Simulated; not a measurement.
Species: Ra2+. Configuration: [Xe] 4f14 5d8 6s2 6p6 5f2 (not the ground configuration).

Method: Dirac Kohn-Sham, BLYP, spin-unpolarised, spherical densities, point nucleus; open shells fill j = l - 1/2 first; computed with a radial shooting solver on a logarithmic mesh with Libxc functionals.

Energy parts (eV):
part                       energy
total                  -681524.07
kinetic                 817665.71
electron-nucleus      -1742297.82
Hartree                 255133.40
exchange-correlation    -12025.35

Orbitals (lengths in bohr, moments of r in powers of bohr; r(90%) holds 90 % of the orbital's charge):
| orbital | occ. | eigenvalue (eV) | <r^4> | <1/r> | <r> | r(90%) |
|---|---|---|---|---|---|---|
| 1s1/2 | 2 | -104058.5 | 2.468e-07 | 113.8 | 0.01455 | 0.0268 |
| 2s1/2 | 2 | -19124.69 | 0.00003426 | 28.50 | 0.06041 | 0.0953 |
| 2p1/2 | 2 | -18411.82 | 0.00001986 | 28.40 | 0.04920 | 0.0829 |
| 2p3/2 | 4 | -15334.29 | 0.00003508 | 21.65 | 0.05889 | 0.0957 |
| 3s1/2 | 2 | -4761.248 | 0.001224 | 10.40 | 0.1571 | 0.232 |
| 3p1/2 | 2 | -4438.617 | 0.001048 | 10.30 | 0.1480 | 0.224 |
| 3p3/2 | 4 | -3737.966 | 0.001588 | 8.524 | 0.1655 | 0.248 |
| 3d3/2 | 4 | -3220.330 | 0.001018 | 8.427 | 0.1431 | 0.223 |
| 3d5/2 | 6 | -3075.088 | 0.001149 | 8.053 | 0.1484 | 0.229 |
| 4s1/2 | 2 | -1186.060 | 0.02556 | 4.446 | 0.3435 | 0.492 |
| 4p1/2 | 2 | -1042.932 | 0.02638 | 4.333 | 0.3429 | 0.497 |
| 4p3/2 | 4 | -864.4727 | 0.03878 | 3.720 | 0.3785 | 0.547 |
| 4d3/2 | 4 | -634.5326 | 0.04207 | 3.535 | 0.3777 | 0.561 |
| 4d5/2 | 6 | -601.3906 | 0.04693 | 3.403 | 0.3887 | 0.576 |
| 4f5/2 | 6 | -300.2700 | 0.05565 | 3.115 | 0.3845 | 0.601 |
| 4f7/2 | 8 | -292.0212 | 0.05877 | 3.065 | 0.3901 | 0.609 |
| 5s1/2 | 2 | -264.0618 | 0.4960 | 1.940 | 0.7286 | 1.03 |
| 5p1/2 | 2 | -210.5602 | 0.6136 | 1.827 | 0.7631 | 1.09 |
| 5p3/2 | 4 | -170.6386 | 0.9102 | 1.605 | 0.8420 | 1.20 |
| 5d3/2 | 4 | -92.5887 | 1.687 | 1.378 | 0.9615 | 1.40 |
| 5d5/2 | 4 | -86.7684 | 1.904 | 1.331 | 0.9905 | 1.45 |
| 6s1/2 | 2 | -50.5246 | 12.51 | 0.8141 | 1.625 | 2.31 |
| 6p1/2 | 2 | -35.5986 | 21.02 | 0.7148 | 1.831 | 2.64 |
| 6p3/2 | 4 | -29.1568 | 33.72 | 0.6248 | 2.059 | 2.97 |
| 5f5/2 | 2 | -11.4716 | 42.19 | 0.7410 | 1.838 | 3.08 |
| 5f7/2 | 0 | -11.0210 | 48.22 | 0.7200 | 1.895 | 3.19 |

The highest occupied level is 5f5/2 at -11.472 eV. The density falls to 0.001 e/bohr^3 at r = 4.02 bohr. Summed over all electrons, <r^2> = 61.24 bohr^2, which gives a Langevin (diamagnetic) susceptibility term of -48.5 x 10^-6 cm^3/mol.

Timing: the calculation behind this took 0.29 s of wall time on one thread (processor not recorded).
